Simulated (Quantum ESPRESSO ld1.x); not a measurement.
Results of a calculation; reference values are marked as such.
All-electron atom: Np30+ in [Kr] 4d10 4f14 5s2 5p1 (the NIST ground configuration). Level of theory: Dirac Kohn-Sham, LDA (Slater exchange, Perdew-Zunger correlation), spin-unpolarised, spherical densities, point nucleus; open shells are shared between the two j in proportion to 2j + 1 (ld1.x of Quantum ESPRESSO 7.5).

Spin-orbit splittings of the eigenvalues, e(l+1/2) - e(l-1/2), with zeta = 2 splitting/(2l+1) and mean radii in bohr:

shell,occ.,splitting (eV),zeta (eV),<r> j=l-1/2,<r> j=l+1/2
2p,6,4041,2694,0.04493,0.05529
3p,6,936.7,624.5,0.1357,0.1543
3d,10,189.4,75.76,0.1329,0.1383
4p,6,251.0,167.3,0.3097,0.3451
4d,10,46.77,18.71,0.3394,0.3496
4f,14,12.71,3.631,0.3325,0.3372
5p,1,79.06,52.71,0.6146,0.6663
5d,0,14.82,5.927,0.6922,0.7059

Run time: the run behind this took 1.1 s of wall time on one thread (processor not recorded).
